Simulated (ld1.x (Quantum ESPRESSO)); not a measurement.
What one change does to a pseudopotential (plutonium, TM)

plutonium, norm-conserving Troullier–Martins (Kleinman–Bylander form), made with ld1.x (Quantum ESPRESSO) 7.5 (PBEsol, scalar-relativistic). Core [Xe] 4f14 5d10 6s2, reference 5f6 6p6 6d0 7s0 7p0 (charge +2). Waves: 6p (bound): rc 2.20 bohr; 6d (bound, empty): rc 4.05 bohr; 5f (bound): rc 1.50 bohr; 7s (bound, empty): rc 3.10 bohr. Local part: the s channel. Core correction: a·sin(br)/r model core inside 1.00 bohr.

All-electron outer shells of the reference configuration (PBEsol, scalar-relativistic, ld1.x):

| shell | level (eV) | outermost node (bohr) | outermost maximum (bohr) |
| --- | --- | --- | --- |
| 5d | -119.14 | 0.41 | 0.76 |
| 6s | -62.48 | 0.75 | 1.29 |
| 6p | -35.78 | 0.85 | 1.56 |
| 5f | -15.23 | 0.42 | 0.99 |
| 7s | -14.46 | 1.68 | 3.14 |
| 6d | -13.09 | 1.03 | 2.27 |
| 7p | -9.55 | 2.10 | 4.08 |

Change: all radii but the core radius scaled by about 0.84 (s 2.62, p 1.86, d 3.42, f 1.26 bohr).

Cutoffs: the cutoffs (Ry, on a coarse ladder) from which the occupation-weighted sum of valence levels, in a spherical-Bessel basis at the reference potential, stays within 10 and 1 mRy of its value at 400 Ry; they do not see the model core or the augmentation charge, which bear on the density cutoff. Errors are all-electron minus pseudo energies relative to the spin-unpolarised reference configuration.

Task: What does the change do?

Result: The potential gets harder (110 Ry and 140 Ry → 140 Ry and 160 Ry); of the 7 tests that both files solve, the error grows in 2 and shrinks in 2 by more than 15 % and 0.3 meV (median size 196.4 → 136.1 meV); neither file shows a bound ghost at the reference potential, the only one tested. A smaller radius makes the pseudo-wave follow the all-electron one further in, where it bends more sharply, so more plane waves are needed.

| quantity | base | changed |
| --- | --- | --- |
| cutoff, loose | 110 Ry | 140 Ry |
| cutoff, tight | 140 Ry | 160 Ry |
| loose cutoff by channel (10 mRy a level) | p 21 Ry, f 100 Ry | p 25 Ry, f 120 Ry |
| bound ghosts | none | none |
| error for 5f6 6p6 6d0 7s2 7p0, meV [ΔE -18.00 eV] | -7.4 | +23 |
| error for 5f6 6p6 6d0 7s1 7p0, meV [ΔE -11.65 eV] | -1.0 | +8.3 |
| error for 5f5 6p6 6d0 7s0 7p0, meV [ΔE 21.69 eV] | -418 | -421 |
| error for 5f4 6p6 6d0 7s0 7p0, meV [ΔE 57.38 eV] | -1820 | -1849 |
| error for 5f6 6p6 6d1 7s1 7p0, meV [ΔE -15.43 eV] | -11 | +6.5 |
| error for 5f6 6p6 6d0 7s1 7p1, meV [ΔE -14.96 eV] | -196 | -136 |
| error for 5f7 6p6 6d0 7s0 7p0, meV [ΔE -9.63 eV] | -311 | -302 |

Changed file: These tests converged, but a pseudo level misses the all-electron one widely, so the file describes the atom poorly there or has found another state: 5f4 6p6 6d0 7s0 7p0: empty 7s by 3.2 eV (a node warning on the way).

Timing: of two timed runs behind this, the shorter took 2.6 s of wall time and the longer 3.7 s, on one thread (processor not recorded).
